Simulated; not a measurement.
Br I, 35 electrons, occupied as [Ar] 3d10 4s2 4p5. All-electron calculation, scalar-relativistic Kohn-Sham, exchange-only B88, spin-unpolarised, spherical densities, finite nucleus; Fermi nuclear charge, rms radius 4.1629 fm. Program: a radial shooting solver on a logarithmic mesh with Libxc functionals.

Normalised radial functions P(r) = r R(r), r in bohr:

```
   r/bohr * 3s (the largest magnitude, 1.51, reaches the edge; | marks zero)
 0.004841                             |   *
 0.006354                             |    *
  0.00834                             |     *
  0.01095                             |      *
  0.01437                             |       *
  0.01886                             |       *
  0.02476                             |       *
  0.03249                             |      *
  0.04231                             |   *
  0.05554                             *
   0.0729                       *     |
  0.09569                 *           |
   0.1256              *              |
   0.1649                 *           |
   0.2164                          *  |
    0.284                             |          *
   0.3698                             |                     *
   0.4855                             |                          *
   0.6372                             |                      *
   0.8364                             |             *
    1.098                             |     *
    1.441                             | *
    1.891                             *
    2.483                             *
    3.233                             *
    4.243                             *
     5.57                             *
    7.311                             *
```

3s: eigenvalue -236.74 eV, 2 radial nodes at r = 0.0550, 0.231 bohr, <r> = 0.552 bohr, 90 % of the charge inside 0.822 bohr.

Run time: the calculation behind this took 0.1 s of wall time on one thread (processor not recorded).
